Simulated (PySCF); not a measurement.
Species: 2,3,3,3-tetrafluoropropene, C₃H₂F₄.
Cartesian coordinates in Å at the PBE0-D3(BJ)/def2-SVP level; atoms count from 1:
```
atom  x, y, z in Å
C1     1.1651    0.0561   -0.8394
C2     0.2780    0.4736    0.0512
F3     0.3445    1.6557    0.6487
C4    -0.9239   -0.3059    0.5182
F5    -2.0480    0.3563    0.2473
F6    -0.8786   -0.4990    1.8351
F7    -0.9853   -1.4935   -0.0780
H8     2.0055    0.6928   -1.1193
H9     1.0549   -0.9267   -1.2953
```

The calculation used core-valence-separated Tamm–Dancoff BHandHLYP/aug-pcX-1 (pcseg-1 on H) in PySCF, non-relativistic, gas phase, PBE0-D3(BJ)/def2-SVP geometry. The energies are unshifted.

The lowest roots of each edge with f over 0.003 (five at most, numbered afresh; weaker and dark ones are left out), with transition dipoles (au) in the frame of the coordinates:

```tsv
root	edge	E (eV)	f	μx	μy	μz
1	C	282.63	0.0593	-0.0507	0.0371	-0.0679
2	C	284.86	0.0656	-0.0531	0.0390	-0.0712
3	C	286.46	0.0084	0.0249	-0.0075	-0.0228
4	C	286.78	0.0288	0.0353	0.0534	0.0028
5	C	287.88	0.0042	-0.0023	0.0203	0.0132
6	F	685.93	0.0090	-0.0126	0.0093	-0.0170
7	F	686.43	0.0232	0.0352	-0.0119	0.0009
8	F	686.46	0.0229	0.0086	0.0080	-0.0349
9	F	686.47	0.0295	0.0022	0.0371	0.0193
10	F	687.43	0.0228	-0.0086	-0.0309	-0.0182
```

**Question.** Molecules are fixed in this frame and the field points along z. What effective strengths 3 f cos²θ do the roots have (θ between field and μ)?

**Answer.** root 1 (C1): 0.096, root 2 (C2): 0.106, root 3 (C1): 0.011, root 4 (C1): 0.000, root 5 (C1): 0.004, root 6 (F3): 0.015, root 7 (F5/F6): 0.000, root 8 (F5/F6): 0.062, root 9 (F3): 0.019, root 10 (F7): 0.017. Averaged over all orientations cos²θ is 1/3, which gives f back.

Rough CPU time on one thread of a shared machine: about 40 s.

The PySCF run behind this (9 atoms in its input) took 45 s (wall time) on one thread (processor not recorded).
